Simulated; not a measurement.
AlCl, singlet, geometry from GFN2-xTB (such geometries of metal compounds can be far from the true shape).

Input for the program:
Input:
```yaml
crystal:
  periodic: [false, false, false]
  atoms:
    - {symbol: Al, position_ang: [-0.00000000, -0.00000000, -1.15413952]}
    - {symbol: Cl, position_ang: [0.00000000, 0.00000000, 0.88257728]}
basis:
  gaussian:
    orbitals: cc-pVDZ
hamiltonian:
  xc: pbe
```

Q: What total energy does PBE/cc-pVDZ give?

A: -702.3524 Eh

Q: What is the computed number of basis functions (PBE/cc-pVDZ)?

A: 36
